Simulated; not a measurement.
Reactions of CH8B2OSi (`BC[SiH2]BO`).

Program: an electronic-structure code. Geometries: PBE0-D4/def2-TZVP. ΔE: electronic, gas phase. CCSD(T)/CBS is the MP2 limit (def2-TZVPP, def2-QZVPP) plus CCSD(T) − MP2 in def2-TZVPP, frozen cores. This one scheme is used for every species. Functionals use def2-TZVPP. B3LYP here is the variant with VWN-RPA as its local correlation; programs differ in this. Each species was taken in one conformer, which may not be the lowest.

```csv
reaction,CCSD(T)/CBS(def2) (kcal/mol)
`BC[SiH2]BO` + `BS` → `OBBS` + `BC[SiH3]`,-0.2
`BC[SiH2]BO` + `[SiH3]S` → `BC[SiH2]S[SiH3]` + `BO`,-21.6
`BC[SiH2]BO` + `BC1CO1` → `B[SiH2]BO` + `BCC1CO1`,17.1
`BC[SiH2]BO` + HCl → `BC[SiH2]Cl` + `BO`,-28.8
`BC[SiH2]BO` + `C=C=N` → `BC[SiH2]N=C=C` + `BO`,-21.3
`BC[SiH2]BO` + H₂ → `BC[SiH3]` + `BO`,?
`BC[SiH2]BO` + CH₃OH → `CO[SiH2]BO` + `BC`,?
`BC[SiH2]BO` → `BC(B)O[SiH3]`,32.3
`BC[SiH2]BO` → `BCBO` + `[SiH2]`,49.8
`BC[SiH2]BO` + CH₃SH → `CSBO` + `BC[SiH3]`,?
```

(1) Fill in the missing values. (Best estimate.)

Largest T1 diagnostic: 0.016, for `B[SiH2]BO`.

Results:

(1) The program gave: `BC[SiH2]BO` + H₂ → `BC[SiH3]` + `BO`: -9.9 kcal/mol; `BC[SiH2]BO` + CH₃OH → `CO[SiH2]BO` + `BC`: -18.8 kcal/mol; `BC[SiH2]BO` + CH₃SH → `CSBO` + `BC[SiH3]`: -23.2 kcal/mol.

Wall times of runs on species here (2 to 14 atoms): PBE0-D4/def2-TZVPP single point (23 runs), 0.05 to 6 s each; CCSD(T)/def2-TZVPP single point (23 runs), 0.1 s to 19 min each. They ran on 2 to 4 threads of various AMD EPYC, Arm Neoverse and Intel Xeon processors (where recorded). Some hosts were shared, and the program was a development build.
